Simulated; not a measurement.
`OB[SiH2][AlH2]` + `CC(C)(C)OC=O` → `CC(C)(C)[O][AlH2]` + `O=C[SiH2]BO`  (formal exchange of groups at the Al–Si bond)

Calculated with an electronic-structure code (gas phase, PBE0-D4/def2-TZVP geometries, no zero-point term in ΔE). CBS: MP2 limit from def2 TZ/QZ plus the TZ coupled-cluster correction, frozen cores. Functionals use def2-TZVPP. B3LYP here is the variant with VWN-RPA as its local correlation; programs differ in this. One conformer a species, not always the lowest.

| level | ΔE (kJ/mol) | difference from CCSD(T)/CBS |
| --- | --- | --- |
| PBE-D4 | -63.2 | 26.1 |
| r2SCAN-D4 | -71.8 | 17.5 |
| PBE0-D4 | -65.1 | 24.2 |
| B3LYP-D4 | -87.5 | 1.8 |
| ωB97X-V | -79.4 | 9.9 |
| ωB97M-V | -89.4 | -0.1 |
| B2PLYP | -87.8 | 1.5 |
| PBE | -61.2 | 28.1 |
| r2SCAN | -71.4 | 17.9 |
| B3LYP | -83.9 | 5.4 |
| CCSD(T)/def2-TZVPP | -85.0 | 4.3 |
| MP2/def2-QZVPP | -94.3 | -5.0 |
| SCS-MP2/def2-QZVPP | -97.4 | -8.1 |
| HF/CBS(def2) | -86.5 | 2.8 |
| MP2/CBS(def2) | -95.4 | -6.1 |
| CCSD/CBS(def2) | -90.9 | -1.6 |
| CCSD(T)/CBS | -89.3 | 0 |

Largest T1 diagnostic among the species: 0.017.

The D4 term adds −3.6 kJ/mol with B3LYP and −1.7 kJ/mol with PBE0; it sums over pairs of atoms, weighted by their polarisabilities, and B3LYP, whose exchange is more repulsive, gets the larger term.

CCSD(T)/CBS has its own doubt, a few kJ/mol and more with outer-core shells, so smaller differences from it don't rank the levels.

Wall times of runs on species here (10 to 17 atoms): PBE-D4/def2-TZVPP single point (4 runs), 1.4 to 8 s each on 2 to 4 threads, plus one NVIDIA H100 GPU for 2 of the runs; PBE0-D4/def2-TZVP vibrational analysis, 63 s on 2 threads. They ran on various AMD EPYC and Arm Neoverse processors (where recorded). Some hosts and some GPUs were shared, and the program was a development build.
